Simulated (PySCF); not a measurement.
Predicted microwave data (PBE0/pcSseg-1 in PySCF (dipole) on a GFN2-xTB geometry, gas phase) for one isomer of C5H12FNSi2:

* Rotational constants: A = 1190, B = 1062, C = 676.6 MHz
* Dipole components: |μa| = 1.13 D, |μb| = 1.83 D, |μc| = 0.94 D
* Inertial defect: -153.63 u·Å²
* κ: 0.50

Question: Which structure is it? (One computed conformer of each.)
A. `[CH2:1]=[C:2]([F:3])[Si@@H:4]1[CH2:5][C@@H:6]1[N:7]([CH3:8])[SiH3:9]` with C1–C2–Si4–C5 26°, C5–C6–N7–C8 -152°
B. `[CH3:1][C@H:2]([C:3]#[N:4])[CH2:5][SiH2:6][SiH2:7][CH2:8][F:9]` with C1–C2–C5–Si6 -64°, C2–C5–Si6–Si7 -166°, C5–Si6–Si7–C8 -162°, Si6–Si7–C8–F9 -48°
C. `[F:1][SiH2:2][N:3]([SiH3:4])/[CH:5]=[CH:6]\[CH:7]1[CH2:8][CH2:9]1` with F1–Si2–N3–Si4 -8°, Si2–N3–C5–C6 -138°, C5–C6–C7–C8 157°
D. `[CH2:1]=[CH:2][Si@@H:3]([NH:4][SiH3:5])[C:6]1([F:7])[CH2:8][CH2:9]1` with C1–C2–Si3–N4 -11°, C2–Si3–N4–Si5 151°, C2–Si3–C6–F7 168°
E. `[CH2:1]=[C:2]([CH3:3])/[CH:4]=[CH:5]\[N:6]([SiH3:7])[SiH2:8][F:9]` with C1–C2–C4–C5 120°, C4–C5–N6–Si7 141°, C5–N6–Si8–F9 -152°

Answer: D. It is C=C[Si@@H](N[SiH3])C1(F)CC1, an asymmetric top, point group C1. The candidates at the same level (rigid rotor, commonest isotopes):

| SMILES | A (MHz) | B (MHz) | C (MHz) | μa (D) | μb (D) | μc (D) | Δ (u·Å²) | point group | rotor |
| --- | --- | --- | --- | --- | --- | --- | --- | --- | --- |
| C=C(F)[Si@@H]1C[C@@H]1N(C)[SiH3] | 1817 | 704.5 | 646.8 | 1.28 | 0.31 | 0.24 | -214.20 | C1 | near-prolate asymmetric top |
| C=C[Si@@H](N[SiH3])C1(F)CC1 | 1190 | 1062 | 676.6 | 1.13 | 1.83 | 0.94 | -153.63 | C1 | asymmetric top |
| F[SiH2]N([SiH3])/C=C\C1CC1 | 2395 | 577.3 | 516.8 | 1.49 | 0.75 | 0.52 | -108.55 | C1 | near-prolate asymmetric top |
| C=C(C)/C=C\N([SiH3])[SiH2]F | 1614 | 828.7 | 657.4 | 1.15 | 1.24 | 0.19 | -154.17 | C1 | asymmetric top |
| C[C@H](C#N)C[SiH2][SiH2]CF | 3045 | 383.6 | 353.3 | 2.91 | 0.97 | 1.01 | -52.90 | C1 | near-prolate asymmetric top |

`C[C@H](C#N)C[SiH2][SiH2]CF` has A 156 % too high; `C=C(F)[Si@@H]1C[C@@H]1N(C)[SiH3]` has A 53 % too high; `C=C(C)/C=C\N([SiH3])[SiH2]F` has A 36 % too high; `F[SiH2]N([SiH3])/C=C\C1CC1` has A 101 % too high. No structure here is proved a minimum.

Run times: 5 timed runs behind this (PBE0/pcSseg-1 NMR shielding; inputs of 21 atoms) took 47 s to 2.5 min of wall time each (median 1.8 min), on one thread of various AMD EPYC and Arm Neoverse processors. The hosts were shared, so the times are rough.
